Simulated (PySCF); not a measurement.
## Ionisation energy of No⁷⁶⁺ by level of theory

No⁷⁶⁺ [Ar] 3d8 (3F) → No⁷⁷⁺ [Ar] 3d7 (4F), as a difference of total energies. Calculation: PySCF 2.14, in an even-tempered Gaussian basis (16 s from 27 bohr⁻², ratio 2.5; 10 p from 35 bohr⁻², ratio 2.5; 7 d from 35 bohr⁻², ratio 2.5; 4 f from 130 bohr⁻², ratio 2.7; 3 g from 200 bohr⁻², ratio 2.7); no relativity, point nucleus. Correlated levels: outer shells: [Ne] frozen; virtual orbitals above 40 to 60 times the deepest correlated orbital energy dropped. The calculations carry no spin-orbit coupling.

| method | ionisation energy (eV) |
| --- | --- |
| UHF | 10080.7 |
| LDA | 10079.0 |
| PBE | 10079.4 |
| PBE0 | 10080.4 |
| r2SCAN | 10082.5 |
| PW91 | 10080.3 |
| r2SCANh | 10082.5 |
| MP2 (outer shells) | 10082.1 |
| SCS-MP2 (outer shells) | 10082.1 |

Spin-orbit coupling is strong in these open shells (close to jj coupling). The scalar numbers leave it out and a first-order estimate fails, so it can dominate the gap to the real levels.

All relativistic terms are absent from these numbers, so their closeness to the reference says little about the methods.

For comparison: 10060 ± 110 eV (theoretical estimate listed by NIST; NIST Atomic Spectra Database, ionization energies).
